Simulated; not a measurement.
Reactions of C₇H₉N, SMILES `Cc1cccnc1C`.

Calculated with an electronic-structure code (gas phase, PBE0-D4/def2-TZVP geometries, no zero-point term in ΔE). CCSD(T)/CBS is the MP2 limit (def2-TZVPP, def2-QZVPP) plus CCSD(T) − MP2 in def2-TZVPP, frozen cores. This one scheme is used for every species. Functionals use def2-TZVPP. For Ga outer-core shells are correlated without core-valence functions, which leaves a few kJ/mol of doubt a bond. Scalar relativity is left out up to krypton. Each species was taken in one conformer, which may not be the lowest.

```json
{"reaction": "`Cc1cccnc1C` + `N[Si](F)(F)F` → `CN[Si](F)(F)F` + `Cc1ccccn1`", "CCSD/CBS(def2) (kJ/mol)": "49", "HF/CBS(def2) (kJ/mol)": "36", "r2SCAN-D4 (kJ/mol)": "52", "ωB97M-V (kJ/mol)": "49"}
{"reaction": "`Cc1cccnc1C` + `N[SiH](O)O` → `CO[SiH](N)O` + `Cc1ccccn1`", "CCSD/CBS(def2) (kJ/mol)": "65", "HF/CBS(def2) (kJ/mol)": "44", "r2SCAN-D4 (kJ/mol)": "66", "ωB97M-V (kJ/mol)": "65"}
{"reaction": "`Cc1cccnc1C` + `O[SiH2][SiH](O)F` → `CO[SiH2][SiH](O)F` + `Cc1cccnc1`", "CCSD/CBS(def2) (kJ/mol)": "72", "HF/CBS(def2) (kJ/mol)": "51", "r2SCAN-D4 (kJ/mol)": "75", "ωB97M-V (kJ/mol)": "73"}
{"reaction": "`Cc1cccnc1C` + `[OH][GaH][OH]` → `C[O][GaH][OH]` + `Cc1cccnc1`", "CCSD/CBS(def2) (kJ/mol)": "78", "HF/CBS(def2) (kJ/mol)": "62", "r2SCAN-D4 (kJ/mol)": "78", "ωB97M-V (kJ/mol)": "78"}
```

Give the CCSD(T)/CBS values in the same order. (Best estimate.)

The program gave: 51, 68, 75, 80 kJ/mol.

Largest T1 diagnostic: 0.015, for `[OH][GaH][OH]`.

Wall times of runs on species here (6 to 17 atoms): PBE0-D4/def2-TZVPP single point (11 runs), 1.1 to 16 s each on 2 to 4 threads, plus one NVIDIA H100 GPU for 4 of the runs; PBE0-D4/def2-TZVP vibrational analysis (9 runs), 31 s to 3 min each on 2 to 4 threads, plus one NVIDIA H100 GPU for 3 of the runs. They ran on AMD EPYC 7R13 or Arm Neoverse V1 (where recorded). Some hosts and some GPUs were shared with other jobs. The program was a development build.
